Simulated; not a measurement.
Series: M6O4(OH)4(carboxylate)12 resist clusters. Gas-phase values, no solvent. Each species was relaxed from one start; no search for lower structures was made at this level. Multiplicities of some members were assumed. In the def2 sets, heavy atoms carry core potentials.

All values below come from PBE-D3(BJ)/def2-SVP. All candidates: neutral, multiplicity 1.

LUMO: -1.73 eV
HOMO: -5.90 eV
HOMO–LUMO gap: 4.18 eV

Question: Identify which member has these values.
A) Hf6O4(OH)4(CF3CO2)12
B) Hf6O4(OH)4(CH3CO2)12
C) Zr6O4(OH)4(CF3CO2)12
D) Zr6O4(OH)4(CH2=CHCO2)12

Answer: B, Hf6O4(OH)4(CH3CO2)12. The others give Zr6O4(OH)4(CF3CO2)12: -4.02 eV, -7.86 eV, 3.84 eV; Hf6O4(OH)4(CF3CO2)12: -3.90 eV, -7.85 eV, 3.95 eV; Zr6O4(OH)4(CH2=CHCO2)12: -2.63 eV, -5.96 eV, 3.33 eV
